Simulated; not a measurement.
Reactions of CH6BClGe (`B[CH](Cl)[GeH3]`).

Program: an electronic-structure code. Geometries: PBE0-D4/def2-TZVP. ΔE: electronic, gas phase. CCSD(T)/CBS is the MP2 limit (def2-TZVPP, def2-QZVPP) plus CCSD(T) − MP2 in def2-TZVPP, frozen cores. This one scheme is used for every species, atoms too. No spin–orbit coupling; open shells (•) take unrestricted orbitals. Spin–orbit coupling would lower the free atoms: a little for B, C, Cl; clearly for Ge. Elements past krypton have def2 core potentials. Bonds to Ge, Sb, Se are less sure, by a few kJ/mol each and by 10 to 20 or more in all where they break to atoms, as the def2 sets lack core-valence functions. Scalar relativity is left out up to krypton. One conformer a species, not always the lowest.

```csv
reaction,MP2/CBS(def2) (kJ/mol)
`B[CH](Cl)[GeH3]` + `OBF` → `FB[O][GeH3]` + `BCCl`,-17
`B[CH](Cl)[GeH3]` + `C[SeH]` → `B[Se]C` + `Cl[CH2][GeH3]`,-80
`B[CH](Cl)[GeH3]` → `B[CH2][GeH2][Cl]`,-154
`B[CH](Cl)[GeH3]` → B• + C• + Cl• + Ge• + 6 H•,3153
`B[CH](Cl)[GeH3]` + H₂ → `Cl[CH2][GeH3]` + BH₃,16
`B[CH](Cl)[GeH3]` + `[SbH3]` → `[GeH3][SbH2]` + `BCCl`,-50
`B[CH](Cl)[GeH3]` + `BNC` → `BN(B)C` + `Cl[CH2][GeH3]`,-75
`B[CH](Cl)[GeH3]` + HCl → `[Cl][GeH3]` + `BCCl`,-63
`B[CH](Cl)[GeH3]` + H₂ → `B[CH2][GeH3]` + HCl,-90
`B[CH](Cl)[GeH3]` + `NCS` → `BNCS` + `Cl[CH2][GeH3]`,-134
```

Give the CCSD(T)/CBS values in the same order. (Estimate.)

Computed: -21, -80, -150, 3132, 10, -49, -75, -65, -95, -135 kJ/mol.

Largest T1 diagnostic: 0.014, for `[SbH3]`.

Wall-clock times of runs on species here (2 to 11 atoms): PBE0-D4/def2-TZVPP single point (19 runs), 0.05 to 4.1 s each; MP2/def2-QZVPP single point (12 runs), 4.6 to 27 s each; PBE0-D4/def2-TZVP relaxation (19 runs), 0.15 to 55 s each; PBE0-D4/def2-TZVP vibrational analysis (18 runs), 0.15 s to 11 min each. They ran on 2 to 4 threads of various AMD EPYC, Arm Neoverse and Intel Xeon processors (where recorded). Some hosts were shared, so the times are rough. The program was a development build.
